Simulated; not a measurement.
Results of a calculation; reference values are marked as such.
Species: Sc4+. Configuration: [Ne] 3s2 3p5 (the NIST ground configuration). Code: a radial shooting solver on a logarithmic mesh with Libxc functionals. Model: non-relativistic Kohn-Sham, TPSS, spin-polarised, spherical densities, point nucleus; open shells are filled with parallel spins first; meta-GGA in the generalised Kohn-Sham scheme.

Unscreened Slater integrals over Kohn-Sham orbitals (hartree). They are taken over the spin-up orbitals. Empty in this configuration: 3d.

integral      value
F0(3p,3p)   0.82775
F2(3p,3p)   0.42099
F0(3p,3s)   0.84717
G1(3p,3s)   0.56727
F0(3p,2p)    1.1165
F2(3p,2p)   0.22134
G0(3p,2p)  0.088028
G2(3p,2p)  0.091057
F0(3p,3d)   0.78517
F2(3p,3d)   0.38589
G1(3p,3d)   0.47740
G3(3p,3d)   0.29432
F0(3s,3s)   0.86849
F0(3s,2p)    1.1487
G1(3s,2p)  0.095117
F0(3s,3d)   0.80316
G2(3s,3d)   0.36898
F0(2p,2p)    2.9683
F2(2p,2p)    1.3915
F0(2p,3d)    1.0125
F2(2p,3d)   0.19002
G1(2p,3d)   0.13524
G3(2p,3d)  0.076543
F0(3d,3d)   0.75145
F2(3d,3d)   0.36594
F4(3d,3d)   0.23166

Derived for the open shells (J is the average intra-shell exchange parameter used in DFT+U). 3p: J = F2/5 = 0.08420 hartree.

The run behind this took 0.15 s on one thread (processor not recorded).
